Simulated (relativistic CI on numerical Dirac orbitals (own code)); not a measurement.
## Line list: Electric-dipole lines, Rg¹⁰²⁺

Method of calculation: Dirac-Coulomb-Breit CI, separate exchange-only KLI orbitals for each configuration, model QED, unscaled Slater integrals (own radial code, finite nucleus).

Configuration list (outside the closed core 1s2): 2s²2p⁵, 2s2p⁶, 2s²2p⁴3s, 2s²2p⁴3p, 2s²2p⁴3d, 2p⁶3s, 2s2p⁵3s, 2p⁶3p, 2p⁶3d, 2s²2p⁴4s, 2s2p⁵3p, 2s²2p⁴4p, 2s²2p³3s², 2s²2p⁴4d, 2s²2p⁴4f, 2s2p⁵3d, 2s²2p³3s3p, 2s²2p⁴5s, 2s²2p³3s3d, 2s²2p⁴5p, 2s²2p³3p², 2s²2p⁴5d, 2s²2p⁴5f, 2s²2p⁴5g, 2s²2p³3p3d, 2s²2p³3d², 2s2p⁴3s², 2s2p⁵4s, 2s2p⁵4p, 2s2p⁴3s3p, 2s2p⁵4d, 2s2p⁵4f, 2s2p⁴3s3d, 2s2p⁴3p², 2s2p⁴3p3d, 2s2p⁵5s. Levels of other configurations are missing.

```tsv
λ vac (nm)	Lower	Upper	A (s⁻¹)	gf	Branching (%)
0.03839	2s²2p⁵ ²P°3/2 [1]	2s²2p⁴3d ²D3/2 [95]	1.10e+16	9.71e-01	96.7
0.03840	2s²2p⁵ ²P°3/2 [1]	2s²2p⁴3d ²F5/2 [94]	7.35e+15	9.75e-01	98.6
0.05502	2s²2p⁴3s ²P3/2 [5]	2s²2p³3s3d ²D°5/2 [285]	1.15e+16	3.14e+00	n/a
0.05504	2s²2p⁴3s ⁴P5/2 [4]	2s²2p³3s3d ⁴D°7/2 [280]	1.16e+16	4.22e+00	n/a
0.05506	2s²2p⁴3p ²D°5/2 [7]	2s²2p³3p3d ²F7/2 [310]	1.24e+16	4.51e+00	n/a
0.05508	2s²2p⁴3p ⁴P°3/2 [8]	2s²2p³3p3d ⁴P5/2 [309]	1.20e+16	3.27e+00	n/a
0.05509	2s²2p⁴3s ⁴P5/2 [4]	2s²2p³3s3d ²D°5/2 [277]	5.03e+15	1.37e+00	n/a
0.05531	2s²2p⁵ ²P°1/2 [2]	2s²2p⁴3d ²P1/2 [143]	1.53e+16	1.40e+00	99.4
0.05532	2s²2p⁵ ²P°1/2 [2]	2s²2p⁴3d ²D3/2 [142]	1.53e+16	2.81e+00	99.8
0.05533	2s²2p⁵ ²P°3/2 [1]	2s²2p⁴3d ²D5/2 [25]	4.74e+15	1.31e+00	99.9
0.05534	2s2p⁶ ²S1/2 [3]	2s2p⁵3d ²P°3/2 [165]	1.08e+16	1.98e+00	83.9
0.05551	2s²2p⁵ ²P°3/2 [1]	2s²2p⁴3d ²P3/2 [24]	1.07e+16	1.98e+00	100.0
0.05552	2s²2p⁵ ²P°3/2 [1]	2s²2p⁴3d ²D5/2 [23]	9.85e+15	2.73e+00	100.0
0.05564	2s2p⁶ ²S1/2 [3]	2s2p⁵3d ²P°1/2 [162]	1.54e+16	1.43e+00	93.4
0.15581	2s²2p⁴3p ⁴D°7/2 [10]	2s²2p⁴4d ⁴F9/2 [50]	7.70e+14	2.80e+00	98.6
0.15974	2s²2p⁴3d ²F7/2 [15]	2s²2p⁴4f ²G°9/2 [55]	1.57e+15	6.00e+00	92.7
0.15982	2s²2p⁴3d ⁴D5/2 [16]	2s²2p⁴4f ²G°7/2 [56]	1.20e+15	3.67e+00	70.3
0.16971	2s²2p⁴3d ⁴F9/2 [20]	2s²2p⁴4f ⁴G°11/2 [63]	1.56e+15	8.10e+00	99.3
0.16973	2s²2p⁴3d ²F7/2 [21]	2s²2p⁴4f ²G°9/2 [64]	1.36e+15	5.89e+00	86.8
0.17017	2s²2p⁴3d ²D5/2 [25]	2s²2p⁴4f ²F°7/2 [70]	1.54e+15	5.35e+00	96.5
0.17111	2s²2p⁴3d ²D5/2 [23]	2s²2p⁴4f ²F°7/2 [65]	1.17e+15	4.11e+00	71.8
0.36264	2s²2p⁴4d ⁴F9/2 [50]	2s²2p⁴5f ⁴G°11/2 [122]	2.90e+14	6.86e+00	35.2
0.36696	2s²2p⁴4f ²G°9/2 [55]	2s²2p⁴5g ²H11/2 [128]	4.77e+14	1.15e+01	93.7
0.36710	2s²2p⁴4f ²G°7/2 [56]	2s²2p⁴5g ²H9/2 [130]	4.15e+14	8.38e+00	81.7
0.37559	2s²2p⁴4f ⁴G°11/2 [63]	2s²2p⁴5g ⁴H13/2 [136]	4.78e+14	1.42e+01	97.0
0.37566	2s²2p⁴4f ²G°9/2 [64]	2s²2p⁴5g ²H11/2 [137]	4.40e+14	1.12e+01	89.2
0.37582	2s²2p⁴4f ²F°7/2 [70]	2s²2p⁴5g ²G9/2 [149]	4.78e+14	1.01e+01	97.0
0.37599	2s²2p⁴4f ²F°7/2 [65]	2s²2p⁴5g ²G9/2 [138]	4.08e+14	8.65e+00	83.0
0.37971	2s²2p⁴3s ⁴P5/2 [4]	2s²2p⁴3p ⁴D°7/2 [10]	1.31e+14	2.27e+00	95.4
0.38157	2s²2p⁴3p ²D°5/2 [7]	2s²2p⁴3d ²F7/2 [15]	9.56e+13	1.67e+00	99.9
```

Terms are leading LS components. Brackets give the number of a level in order of energy, since labels repeat. The list gives strong lines, with weight on those to low levels, without lines whose two gauges differ by over a factor of 2.5, among the lowest 317 of 1520 levels, so that lines to higher ones, which can be the strongest, are missing. Levels whose partners in the same complex of configurations lie outside the list can be far off, and so can their lines. Rates are taken at the computed energies, electric ones in the length gauge.

At this charge energies of transitions that change n are usually good to better than 1 %, and those within a shell (Δn = 0) to a few per cent.

LS names give the leading component of a level, which can be under half, so a name can repeat, a term be missing and a line seem to break the LS rules.

Cost: the run behind this took 4.6 s on one thread (processor not recorded).
